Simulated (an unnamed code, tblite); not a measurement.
Two members of one family (Tetraethynylporphyrin complexes), computed with the unnamed code in the gas phase. The two geometries come from different levels. HOMO and LUMO are taken over both spins. Binding counts from free atoms in the multiplicity of their measured ground term, without zero-point energy. Singlets are spin-restricted. Names give formal oxidation states. The structures are stationary points that may keep the symmetry of their start. Remarks come from the PBE and PBE0 runs and from stability tests at other levels; not every state was tested.

First: MnN tetraethynylporphyrin (singlet, charge 0, r2SCAN-D4/def2-SVP geometry).

```xyz
46

C     4.242   -4.133   -1.397
C     3.394   -3.307   -1.113
C     2.403   -2.338   -0.783
C     2.485   -1.070   -1.379
C     3.537   -0.696   -2.284
C     3.292    0.595   -2.650
C     2.094    0.991   -1.963
N     1.610   -0.028   -1.178
C     1.529    2.271   -2.087
C     2.155    3.206   -2.961
C     2.691    4.003   -3.710
C     0.384    2.677   -1.384
C    -0.166    4.001   -1.479
C    -1.259    4.025   -0.662
C    -1.361    2.715   -0.080
N    -0.346    1.897   -0.518
C    -2.371    2.357    0.827
C    -3.357    3.329    1.162
C    -4.201    4.160    1.447
C    -2.448    1.090    1.430
C    -3.459    0.742    2.390
C    -3.214   -0.550    2.755
C    -2.058   -0.971    2.012
N    -1.587    0.041    1.209
C    -1.498   -2.254    2.130
C    -2.122   -3.189    3.004
C    -2.654   -3.989    3.753
C    -0.345   -2.655    1.436
C     0.249   -3.954    1.590
C     1.343   -3.978    0.774
C     1.400   -2.693    0.134
N     0.369   -1.883    0.550
H     4.989   -4.863   -1.650
H     4.353   -1.351   -2.583
H     3.862    1.238   -3.318
H     3.163    4.706   -4.371
H     0.248    4.799   -2.091
H    -1.941    4.847   -0.455
H    -4.946    4.892    1.698
H    -4.242    1.413    2.734
H    -3.752   -1.175    3.465
H    -3.125   -4.695    4.412
H    -0.132   -4.733    2.248
H     2.059   -4.780    0.614
Mn   -0.212   -0.119   -0.280
N    -1.056   -0.595   -1.397
```

```
           level  HOMO (eV)  LUMO (eV)  gap (eV)  binding per atom (eV)
 PBE-D4/def2-SVP      -4.49      -3.42      1.06                   5.93
  B3LYP-D4/6-31G      -5.36      -2.76      2.60                   5.35
PBE0-D4/def2-SVP      -5.81      -2.98      2.83                   5.69
```

Metal–donor distances: 5 × N 1.48 to 2.03 Å. Remarks: restricted SCF unstable in HF, spin-contaminated (⟨S²⟩ up to 2.64) (triplet).

Second: MnCl tetraethynylporphyrin (quintet, charge 0, PBE-D4/def2-SVP geometry).

Cartesian coordinates in Å:
```
C 0.4581 1.5600 -5.8960
C 0.3699 1.2338 -4.7167
C 0.2693 0.8550 -3.3455
C 1.3578 1.1428 -2.4941
C 2.5668 1.7874 -2.9403
C 3.3816 1.8968 -1.8438
C 2.6625 1.3183 -0.7378
N 1.4323 0.8496 -1.1484
C 3.1803 1.2448 0.5740
C 4.4770 1.7884 0.8164
C 5.5916 2.2566 1.0232
C 2.4865 0.6649 1.6586
C 3.0257 0.5791 2.9920
C 2.0738 -0.0381 3.7609
C 0.9616 -0.3231 2.8900
N 1.2297 0.1012 1.6049
C -0.2230 -0.9589 3.3221
C -0.3269 -1.3252 4.6962
C -0.4170 -1.6416 5.8777
C -1.3096 -1.2520 2.4685
C -2.5104 -1.9135 2.9116
C -3.3257 -2.0221 1.8153
C -2.6143 -1.4253 0.7122
N -1.3792 -0.9673 1.1202
C -3.1357 -1.3460 -0.5977
C -4.4389 -1.8740 -0.8378
C -5.5589 -2.3297 -1.0461
C -2.4374 -0.7750 -1.6835
C -2.9682 -0.7088 -3.0225
C -2.0147 -0.0920 -3.7911
C -0.9117 0.2112 -2.9154
N -1.1758 -0.2197 -1.6323
H 0.5361 1.8513 -6.9345
H 2.7516 2.1086 -3.9712
H 4.3855 2.3278 -1.7714
H 6.5726 2.6724 1.2050
H 4.0146 0.9485 3.2843
H 2.1046 -0.2887 4.8263
H -0.4970 -1.9178 6.9196
H -2.6896 -2.2480 3.9383
H -4.3240 -2.4655 1.7399
H -6.5470 -2.7272 -1.2287
H -3.9490 -1.0928 -3.3179
H -2.0389 0.1421 -4.8600
Mn -0.0891 0.1945 0.0467
Cl -1.0070 2.2171 0.5292
```

**Question.** Estimate the same table for the second.

**Answer.** 
```
           level  HOMO (eV)  LUMO (eV)  gap (eV)  binding per atom (eV)
 PBE-D4/def2-SVP      -4.49      -3.74      0.75                   5.90
  B3LYP-D4/6-31G      -5.28      -3.09      2.19                   5.35
PBE0-D4/def2-SVP      -5.71      -3.27      2.44                   5.70
```

Metal–donor distances: 4 × N 2.04 Å, 1 × Cl 2.27 Å. The relaxed triplet lies at 0.33 eV (BLYP-D4/def2-TZVP) to 0.78 eV (r2SCAN-D4/def2-TZVP) from the quintet. Remarks: spin-contaminated (⟨S²⟩ up to 2.37) (triplet).

Timing (inputs of 46 atoms), wall time, on AMD EPYC 7R13 plus one NVIDIA H100 GPU. For example: PBE-D4/def2-SVP single point in the unnamed code (3 runs), 6 to 11 s each on one NVIDIA H100 GPU, with 2 to 4 threads; PBE0-D4/def2-SVP single point in the unnamed code (4 runs), 7 to 20 s each on one NVIDIA H100 GPU, with 2 to 4 threads; BLYP-D4/def2-TZVP single point in the unnamed code (2 runs), 19 to 30 s each on one NVIDIA H100 GPU, with 4 threads; B3LYP-D4/def2-TZVP single point in the unnamed code (2 runs), 22 to 41 s each on one NVIDIA H100 GPU, with 4 threads; r2SCAN-D4/def2-TZVP single point in the unnamed code (2 runs), 28 to 50 s each on one NVIDIA H100 GPU, with 4 threads; PBE-D4/def2-SVP relaxation in the unnamed code, 65 s on one NVIDIA H100 GPU, with 4 threads. Each time covers all that its run computed. The hosts and some GPUs were shared with other jobs. The unnamed code was a development build.
